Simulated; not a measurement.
**Counterpoise correction, worked out**

The pair of C₂H₂ (SMILES C#C, atoms 1–4) and SiH₃F (SMILES [SiH3]F, atoms 5–9), both closed shells, in one local arrangement (a lower one may exist), relaxed at PBE0-D4/def2-TZVP:

C1  (0.199, -0.734, -1.790)
C2  (0.170, 0.319, -2.361)
H3  (0.223, -1.659, -1.261)
H4  (0.145, 1.250, -2.876)
Si5  (-0.151, 0.209, 1.661)
F6  (-0.008, -1.347, 1.294)
H7  (1.065, 0.916, 1.198)
H8  (-0.278, 0.306, 3.135)
H9  (-1.364, 0.740, 1.000)
(Å)

Basis: def2-TZVPPD; cores frozen in the correlated methods.

MP2 total energies in eV:

| system | geometry | basis functions | energy |
| --- | --- | --- | --- |
| pair | pair | all | -12729.00239 |
| C₂H₂ | as in the pair | all (partner as ghosts) | -2099.67350 |
| SiH₃F | as in the pair | all (partner as ghosts) | -10629.25734 |
| C₂H₂ | as in the pair | its own | -2099.66401 |
| SiH₃F | as in the pair | its own | -10629.24896 |
| C₂H₂ | free (PBE0-D4 minimum) | its own | -2099.66373 |
| SiH₃F | free (PBE0-D4 minimum) | its own | -10629.24913 |

(1) Work out the interaction energy with and without the counterpoise correction, the superposition error, and the binding energy from the relaxed fragments.

No T1 diagnostic of these runs exceeds 0.014.

## Answers

(1) Without correction: -12729.00239 − (-2099.66401) − (-10629.24896) = -0.08942 eV.
With correction (each fragment in the whole basis): -12729.00239 − (-2099.67350) − (-10629.25734) = -0.07155 eV = -1.65 kcal/mol.
The superposition error is the difference, 0.01787 eV, 20 % of the uncorrected value: each fragment borrows its partner's functions.
Deformation from the free shapes: -0.00028 eV for C₂H₂ and 0.00017 eV for SiH₃F (a small negative value is possible, since the free shapes are minima of another method).
Binding energy from relaxed fragments: -0.07155 + (-0.00028) + 0.00017 = -0.07166 eV = -1.65 kcal/mol (electronic, without zero-point energy; negative means bound). For comparison, the corrected interaction energy by CCSD(T) at an estimated basis limit (MP2 extrapolated from triple and quadruple zeta, plus CCSD(T) − MP2 in triple zeta) is -0.082 eV.

For scale, one of the runs: CCSD(T)/def2-TZVPPD, 247 basis functions, launched by `dft run in.yaml --threads 4 --pin off --events-out ev --progress --plain --max-ram 9574MiB`. Time: 93 s of wall clock on 4 CPU threads of an Arm Neoverse V1; the host was shared. Peak host memory: 5 GiB.
